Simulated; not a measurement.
Tb I, 65 electrons, occupied as [Kr] 4d10 4f9 5s2 5p5 6s2 7s1 (not the ground configuration). Calculated with a radial shooting solver on a logarithmic mesh with Libxc functionals: Dirac Kohn-Sham, BLYP, spin-unpolarised, spherical densities, finite nucleus; open shells are shared between the two j in proportion to 2j + 1; Fermi nuclear charge, rms radius 5.06 fm.

Radial electron density D(r) = 4 pi r^2 rho(r):

r (bohr)   D(r) (e/bohr)
0.0009117          3.834
0.001276           6.611
0.001785           11.18
0.002498           18.42
0.003496           29.23
0.004892           44.05
0.006845           61.83
0.009579           78.77
0.0133             88.43
0.01861            86.82
0.02604            79.37
0.03644            83.57
0.05099            105.1
0.07135            114.2
0.09984            93.80
0.1397             90.53
0.1955             101.3
0.2736             64.71
0.3828             44.41
0.5357             51.78
0.7496             30.85
1.049              14.61
1.468              8.213
2.054              3.060
2.851              1.211
3.99              0.5919
5.583             0.1841
7.813             0.1489
10.93             0.1065
15.3             0.02188
21.41           0.001102

D(r) has 5 maxima, at r = 0.0150, 0.0664, 0.185, 0.507, 8.40 bohr, and minima at 0.0289, 0.121, 0.362, 6.77 bohr, inside which lie 2.02, 11.15, 29.40, 64.12 electrons.

The calculation behind this took 0.18 s of wall time on one thread of Arm Neoverse V2. The host was shared, so the time is rough.
